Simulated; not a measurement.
C2H5ClF2Si, SMILES CC(F)(F)[SiH2]Cl.

Geometry: PBE0-D3(BJ)/def2-SVP. The structure was generated by enumeration, and PubChem lists no compound with its InChIKey, so it may never have been made. One conformer was computed; it need not be the lowest.

Two levels are set side by side: PBE/def2-SVPD and CAM-B3LYP/def2-SVPD. Energy differences of separate SCF runs at the same geometry; the states with an electron removed or added have multiplicity 2 and 2. Differences are taken from unrounded values.

```
quantity                           CAM-B3LYP
---------------------------------  ---------
vertical ionisation energy (eV)        10.99
vertical singlet–triplet gap (eV)       7.05
```

What does PBE give, and how far is it from CAM-B3LYP? (Estimate from the structure and the level; the computed values follow.)


```json
[
 {"quantity": "vertical ionisation energy (eV)", "PBE": "10.18", "PBE minus CAM-B3LYP": "-0.81"},
 {"quantity": "vertical singlet–triplet gap (eV)", "PBE": "6.03", "PBE minus CAM-B3LYP": "-1.01"}
]
```
